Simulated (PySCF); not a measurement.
NICS in isomers of C6H4N2O.

NICS is the negative of the GIAO shielding at a point without a nucleus: at the ring centre (0) and 1 Å above and below it (1); zz is the component along the ring normal. Level: GIAO PBE0/pcSseg-1 (PySCF, non-relativistic, gas phase) on the GFN2-xTB geometries, one conformer each. Atom numbers follow the mapped SMILES.

Problem. Order these rings by mean NICS(1)zz, lowest (most negative) first (ppm).
A. ring C3–C4–C5–C7–C8–N9 in `[N:1]#[C:2][c:3]1[cH:4][c:5]([OH:6])[cH:7][cH:8][n:9]1`
B. ring C3–C4–C5–N6–C9 in `[N:1]#[C:2][c:3]1[cH:4][cH:5][n:6]([CH:7]=[O:8])[cH:9]1`
C. ring C3–C4–C5 in `[N:1]#[C:2][C:3]1=[CH:4][C:5]/1=[CH:6]/[NH:7][CH:8]=[O:9]`
D. ring C3–C4–C5–C6–N7–C9 in `[N:1]#[C:2][c:3]1[cH:4][cH:5][cH:6][n+:7]([O-:8])[cH:9]1`
E. ring C3–O4–C5–C6–C7 in `[CH2:1]=[N:2][c:3]1[o:4][cH:5][cH:6][c:7]1[C:8]#[N:9]`

Solution. A (-25.7), B (-23.7), E (-22.0), D (-20.3), C (-7.2).

```tsv
SMILES	ring	NICS(0)	NICS(1)	NICS(1)zz	HOMA	rms pucker (Å)	ring atoms with four or more neighbours
N#Cc1cc(O)ccn1	6-membered ring with N; formal bonds all aromatic	-8.8	-10.8	-25.7	0.99	0.00	0
N#Cc1ccn(C=O)c1	5-membered ring with N; formal bonds all aromatic	-11.9	-9.9	-23.7	0.74	0.00	0
C=Nc1occc1C#N	5-membered ring with O; formal bonds all aromatic	-11.1	-9.2	-22.0	0.44	0.00	0
N#Cc1ccc[n+]([O-])c1	6-membered ring with N; formal bonds all aromatic	-6.8	-8.5	-20.3	0.97	0.00	0
N#CC1=CC/1=C/NC=O	3-membered carbocycle; formal bonds 1 double, 2 single	-24.8	-5.9	-7.2	-0.22	0.00	0
```

NICS(0) gives another order. The isotropic NICS(1) gives the same order. Over the 5 rings with a HOMA value its correlation coefficient with NICS(1)zz is -0.89. HOMA uses Krygowski's 1993 parameters. NICS(1) and NICS(1)zz are means over the two faces.

Timing: 5 timed runs behind this (PBE0/pcSseg-1 NMR shielding; inputs of 13 atoms) took 25 to 99 s of wall time each (median 50 s), on one thread of various Arm Neoverse and Intel Xeon processors (where recorded). Some hosts were shared, so the times are rough.
